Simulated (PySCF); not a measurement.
Species: C₇H₆F₃P.
SMILES with atom numbers: `[CH2:1]=[CH:2][C:3]1=[C:4]([CH3:5])[P:6]1[C:7]([F:8])=[C:9]([F:10])[F:11]`

NICS is the negative of the GIAO shielding at a point without a nucleus: at the ring centre (0) and 1 Å above and below it (1); zz is the component along the ring normal. Level: GIAO PBE0/pcSseg-1 (PySCF, non-relativistic, gas phase) on the GFN2-xTB geometry, one conformer.

Ring bond lengths (Å), with Mayer bond orders in brackets: C3–C4 1.317 (1.53), C4–P6 1.844 (0.89), P6–C3 1.845 (0.86).

Give the NICS values of each ring in ppm.

```tsv
ring	type	NICS(0)	NICS(1), two faces	NICS(1)zz, two faces	rms pucker (Å)	centre to ring atoms, mean (Å)
C3–C4–P6	3-membered ring with P; formal bonds 1 double, 2 single	-28.5	-8.0 / -10.4	-18.8 / -21.0	0.00	0.97
```

What can be read from them?

- C3–C4–P6: mean NICS(1)zz -19.9 ppm, shielded. C7, outside the ring, lies 1.65 Å from a NICS(1) probe. NICS(0) lies 19 ppm below the mean NICS(1).

And the bond-length index? HOMA takes Krygowski's 1993 parameters.

- C3–C4–P6: HOMA -1.13; the largest term is that of P6–C3, α(R − Ropt)² = 2.56.

What are the shieldings of the ring atoms and their hydrogens in the same run (means over atoms taken as equivalent)?

```json
{"atoms": "C3", "environment": "fully substituted alkene carbon", "σ isotropic (ppm)": "62.8", "principal values of the symmetric part, first atom (ppm)": "-57.6, 93.5, 152.5"}
{"atoms": "C4", "environment": "fully substituted alkene carbon", "σ isotropic (ppm)": "55.2", "principal values of the symmetric part, first atom (ppm)": "-55.1, 60.5, 160.2"}
{"atoms": "P6", "environment": "phosphine phosphorus", "σ isotropic (ppm)": "556.8", "principal values of the symmetric part, first atom (ppm)": "303.3, 345.6, 1021.4"}
```

Shape of the structure used: `[CH2:1]=[CH:2][C:3]1=[C:4]([CH3:5])[P:6]1[C:7]([F:8])=[C:9]([F:10])[F:11]`: C1–C2–C3–C4 176°, C4–P6–C7–F8 -18°.

Cost: the PBE0/pcSseg-1 NMR shielding run behind this (17 atoms in its input) took 61 s of wall time on one thread of Intel Xeon Platinum 8488C, with a peak memory of 0.98 GiB. The host was shared with other jobs.
